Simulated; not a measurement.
The numbers below are computed, except where a source is named.
The einsteinium ion Es+, configuration [Rn] 5f10.5 7s1.5 (fractional occupations, a model configuration).

Code: a radial shooting solver on a logarithmic mesh with Libxc functionals. Model: Dirac Kohn-Sham, BLYP, spin-unpolarised, spherical densities, finite nucleus; open shells are shared between the two j in proportion to 2j + 1; Fermi nuclear charge, rms radius 5.85 fm (estimated from 0.836 A^(1/3) + 0.57 fm).

Energy parts (hartree):
part                       energy
total                 -33970.7273
kinetic                43416.2153
electron-nucleus      -89341.6816
Hartree                12505.8224
exchange-correlation    -551.0834

Orbitals (lengths in bohr, moments of r in powers of bohr; <r^-3> diverges for s and p1/2; r(90%) holds 90 % of the orbital's charge):
[
 {"orbital": "1s1/2", "occ.": "2", "eigenvalue (hartree)": "-5093.721", "<r^4>": "1.315e-07", "<r^-3>": "-", "r(90%)": "0.0228", "<1/r>": "140.6", "small-component weight": "1.51e-01"},
 {"orbital": "2s1/2", "occ.": "2", "eigenvalue (hartree)": "-979.1703", "<r^4>": "0.00001713", "<r^-3>": "-", "r(90%)": "0.0801", "<1/r>": "36.19", "small-component weight": "3.62e-02"},
 {"orbital": "2p1/2", "occ.": "2", "eigenvalue (hartree)": "-948.0873", "<r^4>": "9.520e-06", "<r^-3>": "-", "r(90%)": "0.0688", "<1/r>": "36.24", "small-component weight": "3.65e-02"},
 {"orbital": "2p3/2", "occ.": "4", "eigenvalue (hartree)": "-744.1212", "<r^4>": "0.00002059", "<r^-3>": "46290", "r(90%)": "0.0838", "<1/r>": "24.83", "small-component weight": "2.98e-02"},
 {"orbital": "3s1/2", "occ.": "2", "eigenvalue (hartree)": "-253.0628", "<r^4>": "0.0006080", "<r^-3>": "-", "r(90%)": "0.195", "<1/r>": "13.04", "small-component weight": "1.26e-02"},
 {"orbital": "3p1/2", "occ.": "2", "eigenvalue (hartree)": "-238.5267", "<r^4>": "0.0005066", "<r^-3>": "-", "r(90%)": "0.187", "<1/r>": "12.97", "small-component weight": "1.26e-02"},
 {"orbital": "3p3/2", "occ.": "4", "eigenvalue (hartree)": "-190.6347", "<r^4>": "0.0008866", "<r^-3>": "11860", "r(90%)": "0.214", "<1/r>": "9.941", "small-component weight": "1.06e-02"},
 {"orbital": "3d3/2", "occ.": "4", "eigenvalue (hartree)": "-167.6558", "<r^4>": "0.0005500", "<r^-3>": "2127", "r(90%)": "0.191", "<1/r>": "9.845", "small-component weight": "1.05e-02"},
 {"orbital": "3d5/2", "occ.": "6", "eigenvalue (hartree)": "-158.3811", "<r^4>": "0.0006420", "<r^-3>": "1562", "r(90%)": "0.198", "<1/r>": "9.284", "small-component weight": "1.00e-02"},
 {"orbital": "4s1/2", "occ.": "2", "eigenvalue (hartree)": "-67.35340", "<r^4>": "0.01190", "<r^-3>": "-", "r(90%)": "0.407", "<1/r>": "5.598", "small-component weight": "4.70e-03"},
 {"orbital": "4p1/2", "occ.": "2", "eigenvalue (hartree)": "-60.58604", "<r^4>": "0.01185", "<r^-3>": "-", "r(90%)": "0.407", "<1/r>": "5.494", "small-component weight": "4.60e-03"},
 {"orbital": "4p3/2", "occ.": "4", "eigenvalue (hartree)": "-47.64490", "<r^4>": "0.01948", "<r^-3>": "3260", "r(90%)": "0.461", "<1/r>": "4.455", "small-component weight": "3.84e-03"},
 {"orbital": "4d3/2", "occ.": "4", "eigenvalue (hartree)": "-36.92206", "<r^4>": "0.01957", "<r^-3>": "557.6", "r(90%)": "0.463", "<1/r>": "4.282", "small-component weight": "3.63e-03"},
 {"orbital": "4d5/2", "occ.": "6", "eigenvalue (hartree)": "-34.61160", "<r^4>": "0.02231", "<r^-3>": "397.4", "r(90%)": "0.479", "<1/r>": "4.084", "small-component weight": "3.45e-03"},
 {"orbital": "4f5/2", "occ.": "6", "eigenvalue (hartree)": "-20.48091", "<r^4>": "0.02106", "<r^-3>": "102.5", "r(90%)": "0.473", "<1/r>": "3.843", "small-component weight": "3.11e-03"},
 {"orbital": "4f7/2", "occ.": "8", "eigenvalue (hartree)": "-19.84334", "<r^4>": "0.02241", "<r^-3>": "94.95", "r(90%)": "0.480", "<1/r>": "3.769", "small-component weight": "3.04e-03"},
 {"orbital": "5s1/2", "occ.": "2", "eigenvalue (hartree)": "-15.65603", "<r^4>": "0.1958", "<r^-3>": "-", "r(90%)": "0.816", "<1/r>": "2.538", "small-component weight": "1.62e-03"},
 {"orbital": "5p1/2", "occ.": "2", "eigenvalue (hartree)": "-12.87144", "<r^4>": "0.2266", "<r^-3>": "-", "r(90%)": "0.847", "<1/r>": "2.427", "small-component weight": "1.52e-03"},
 {"orbital": "5p3/2", "occ.": "4", "eigenvalue (hartree)": "-9.54533", "<r^4>": "0.3776", "<r^-3>": "832.8", "r(90%)": "0.962", "<1/r>": "2.030", "small-component weight": "1.23e-03"},
 {"orbital": "5d3/2", "occ.": "4", "eigenvalue (hartree)": "-5.45966", "<r^4>": "0.5876", "<r^-3>": "121.7", "r(90%)": "1.08", "<1/r>": "1.811", "small-component weight": "1.02e-03"},
 {"orbital": "5d5/2", "occ.": "6", "eigenvalue (hartree)": "-4.96591", "<r^4>": "0.6829", "<r^-3>": "85.06", "r(90%)": "1.12", "<1/r>": "1.732", "small-component weight": "9.55e-04"},
 {"orbital": "6s1/2", "occ.": "2", "eigenvalue (hartree)": "-2.45100", "<r^4>": "4.774", "<r^-3>": "-", "r(90%)": "1.81", "<1/r>": "1.058", "small-component weight": "3.93e-04"},
 {"orbital": "6p1/2", "occ.": "2", "eigenvalue (hartree)": "-1.62169", "<r^4>": "7.740", "<r^-3>": "-", "r(90%)": "2.05", "<1/r>": "0.9381", "small-component weight": "3.14e-04"},
 {"orbital": "6p3/2", "occ.": "4", "eigenvalue (hartree)": "-1.10287", "<r^4>": "16.06", "<r^-3>": "119.8", "r(90%)": "2.46", "<1/r>": "0.7628", "small-component weight": "2.18e-04"},
 {"orbital": "5f5/2", "occ.": "4.5", "eigenvalue (hartree)": "-0.53910", "<r^4>": "5.215", "<r^-3>": "11.49", "r(90%)": "1.78", "<1/r>": "1.208", "small-component weight": "5.02e-04"},
 {"orbital": "5f7/2", "occ.": "6", "eigenvalue (hartree)": "-0.47153", "<r^4>": "6.367", "<r^-3>": "10.24", "r(90%)": "1.86", "<1/r>": "1.169", "small-component weight": "4.74e-04"},
 {"orbital": "7s1/2", "occ.": "1.5", "eigenvalue (hartree)": "-0.37445", "<r^4>": "264.0", "<r^-3>": "-", "r(90%)": "4.98", "<1/r>": "0.3644", "small-component weight": "5.01e-05"}
]

The highest occupied level is 7s1/2 at -10.189 eV. The electron density at the nucleus is 1.121e+07 e/bohr^3. The density falls to 0.001 e/bohr^3 at r = 4.58 bohr. Summed over all electrons, <r^2> = 71.89 bohr^2, which gives a Langevin (diamagnetic) susceptibility term of -56.9 x 10^-6 cm^3/mol.

The calculation behind this took 0.19 s of wall time on one thread (processor not recorded).
